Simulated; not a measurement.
Reactions of CH$_{9}$AlSiSn, SMILES `[CH3][AlH][SnH2][SiH3]`.

Computed with an electronic-structure code on PBE0-D4/def2-TZVP structures; ΔE is electronic, products minus reactants. CCSD(T)/CBS adds triple-zeta CCSD(T) − MP2 to the extrapolated MP2 energy (def2 sets, frozen cores). This one scheme is used for every species. Elements past krypton have def2 core potentials. For Ge, I, Sb, Sn outer-core shells are correlated without core-valence functions, which leaves a few kJ/mol of doubt a bond. Scalar relativity is left out up to krypton. One conformer a species, not always the lowest.

Order these by ΔE at CCSD(T)/CBS, lowest first. (Best estimate.)
A. `[CH3][AlH][SnH2][SiH3]` + `C[S][GeH3]` → `[CH3][AlH][SnH3]` + `C[S][GeH2][SiH3]`
B. `[CH3][AlH][SnH2][SiH3]` + `C#CC=S` → `[SiH3]C#CC=S` + `[CH3][AlH][SnH3]`
C. `[CH3][AlH][SnH2][SiH3]` + `CCBN[SiH3]` → `[SiH3][NH][SnH2][SiH3]` + `CC[BH][AlH][CH3]`
D. `[CH3][AlH][SnH2][SiH3]` + `CCS[SiH3]` → `[CH3][AlH][S][SiH3]` + `C[CH2][SnH2][SiH3]`
E. `[CH3][AlH][SnH2][SiH3]` + `CN[SiH2][AlH2]` → `[CH3][AlH][SiH2][AlH2]` + `C[NH][SnH2][SiH3]`
F. `[CH3][AlH][SnH2][SiH3]` + `FCS` → `[CH3][AlH][S]CF` + `[SiH3][SnH3]`
G. `[CH3][AlH][SnH2][SiH3]` + `C[CH2][SbH][OH]` → `C[CH2][SbH][SiH3]` + `[CH3][AlH][SnH2][OH]`
H. `[CH3][AlH][SnH2][SiH3]` + `ClCI` → `[SiH3][SnH2][CH2]Cl` + `[CH3][AlH][I]`

H (-148.6 kJ/mol), D (-107.0 kJ/mol), F (-65.2 kJ/mol), G (-12.0 kJ/mol), B (-3.6 kJ/mol), A (+15.3 kJ/mol), E (+69.0 kJ/mol), C (+219.9 kJ/mol).

Largest T1 diagnostic: 0.016, for `C#CC=S`.

Wall-clock times of runs on species here (5 to 15 atoms): PBE0-D4/def2-TZVP relaxation (24 runs), 8 s to 4.9 min each on 2 to 4 threads, plus one NVIDIA H100 GPU for one of the runs; PBE0-D4/def2-TZVP vibrational analysis (10 runs), 19 s to 6.6 min each on 2 to 4 threads. They ran on various AMD EPYC, Arm Neoverse and Intel Xeon processors (where recorded). Some hosts and some GPUs were shared, and the program was a development build.
